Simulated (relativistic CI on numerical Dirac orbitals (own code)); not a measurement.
# Inner-shell lines of Cs41+

Method of calculation: Dirac-Coulomb-Breit CI, separate exchange-only KLI orbitals for each configuration, model QED, unscaled Slater integrals (own radial code, finite nucleus).

Configurations in the expansion (outside the closed core 2s2 2p6): 1s2 3s2 3p2, 1s 3s2 3p3, 1s 3s2 3p2 4p, 1s 3s 3p4, 1s2 3s 3p3, 1s 3s 3p3 4p. Levels of other configurations are missing.

The table holds the strongest lines. The upper levels have an inner-shell vacancy. Auger decay, open to those above the ionisation limit, is not computed, and radiative decays to configurations outside the model are missing too. Absolute energies can be off by a few tenths of a per cent, so close lines can change order. LS names give the leading component, which can be well under half, for lower levels too. Brackets number the levels in order of energy.

```csv
E (eV),Upper,Lower,A (s⁻¹),gA (s⁻¹)
35432.3,1s 3s2 3p3 5S°_2 [18],1s2 3s2 3p2 3P_2 [4],3.31e+14,1.66e+15
35434.0,1s 3s2 3p3 3P°_2 [16],1s2 3s2 3p2 1D_2 [3],4.45e+14,2.22e+15
35440.1,1s 3s2 3p3 3P°_1 [22],1s2 3s2 3p2 1S_0 [6],6.97e+14,2.09e+15
35440.4,1s 3s2 3p3 3D°_3 [19],1s2 3s2 3p2 3P_2 [4],6.76e+14,4.73e+15
35440.7,1s 3s2 3p3 3S°_1 [20],1s2 3s2 3p2 3P_2 [4],7.19e+14,2.16e+15
35441.0,1s 3s2 3p3 3P°_2 [16],1s2 3s2 3p2 3P_1 [2],4.93e+14,2.46e+15
35442.5,1s 3s2 3p3 3D°_1 [17],1s2 3s2 3p2 1D_2 [3],9.19e+14,2.76e+15
35450.4,1s 3s2 3p3 1D°_2 [21],1s2 3s2 3p2 3P_2 [4],4.20e+14,2.10e+15
35516.9,1s 3s 3p4 5P_3 [24],1s2 3s 3p3 5S°_2 [5],5.86e+14,4.11e+15
35525.7,1s 3s2 3p3 5S°_2 [18],1s2 3s2 3p2 3P_1 [2],3.43e+14,1.72e+15
35526.9,1s 3s2 3p3 3D°_3 [19],1s2 3s2 3p2 1D_2 [3],4.32e+14,3.03e+15
35530.3,1s 3s2 3p3 3D°_1 [17],1s2 3s2 3p2 3P_0 [1],1.47e+15,4.40e+15
35531.2,1s 3s2 3p3 1P°_1 [27],1s2 3s2 3p2 1S_0 [6],7.81e+14,2.34e+15
35534.1,1s 3s2 3p3 3S°_1 [20],1s2 3s2 3p2 3P_1 [2],1.80e+15,5.40e+15
35535.2,1s 3s 3p4 3P_2 [26],1s2 3s 3p3 5S°_2 [5],1.73e+15,8.67e+15
35536.9,1s 3s2 3p3 1D°_2 [21],1s2 3s2 3p2 1D_2 [3],1.83e+15,9.17e+15
35539.9,1s 3s2 3p3 3P°_2 [25],1s2 3s2 3p2 3P_2 [4],1.23e+15,6.14e+15
35542.3,1s 3s2 3p3 3P°_1 [22],1s2 3s2 3p2 1D_2 [3],9.55e+14,2.87e+15
35543.8,1s 3s2 3p3 1D°_2 [21],1s2 3s2 3p2 3P_1 [2],2.70e+14,1.35e+15
35546.9,1s 3s2 3p3 1P°_1 [27],1s2 3s2 3p2 3P_2 [4],1.80e+15,5.41e+15
35547.0,1s 3s 3p4 3S_1 [28],1s2 3s 3p3 5S°_2 [5],1.04e+15,3.11e+15
36897.9,1s 3s 3p3 4p 5P_3 [69],1s2 3s 3p3 5S°_2 [5],2.10e+14,1.47e+15
36913.4,1s 3s2 3p2 4p 3D°_3 [49],1s2 3s2 3p2 1D_2 [3],2.26e+14,1.58e+15
36925.7,1s 3s2 3p2 4p 3D°_3 [71],1s2 3s2 3p2 3P_2 [4],2.32e+14,1.62e+15
36940.3,1s 3s 3p3 4p 5P_3 [84],1s2 3s 3p3 5S°_2 [5],3.11e+14,2.18e+15
36944.6,1s 3s 3p3 4p 5P_1 [86],1s2 3s 3p3 5S°_2 [5],4.64e+14,1.39e+15
36953.2,1s 3s2 3p2 4p 3D°_1 [45],1s2 3s2 3p2 3P_0 [1],5.70e+14,1.71e+15
36953.6,1s 3s 3p3 4p 5P_3 [90],1s2 3s 3p3 5S°_2 [5],2.45e+14,1.71e+15
36957.1,1s 3s2 3p2 4p 3D°_3 [62],1s2 3s2 3p2 1D_2 [3],3.27e+14,2.29e+15
36959.0,1s 3s2 3p2 4p 3P°_2 [59],1s2 3s2 3p2 3P_1 [2],3.21e+14,1.61e+15
36961.0,1s 3s2 3p2 4p 3D°_3 [63],1s2 3s2 3p2 1D_2 [3],2.51e+14,1.76e+15
36964.5,1s 3s2 3p2 4p 3P°_2 [89],1s2 3s2 3p2 3P_2 [4],5.05e+14,2.52e+15
36965.5,1s 3s2 3p2 4p 1D°_2 [65],1s2 3s2 3p2 1D_2 [3],3.04e+14,1.52e+15
36966.1,1s 3s2 3p2 4p 1P°_1 [99],1s2 3s2 3p2 1S_0 [6],4.52e+14,1.36e+15
36966.6,1s 3s2 3p2 4p 3D°_3 [92],1s2 3s2 3p2 3P_2 [4],4.14e+14,2.90e+15
```

The run behind this took 0.4 s of wall time on one thread (processor not recorded).
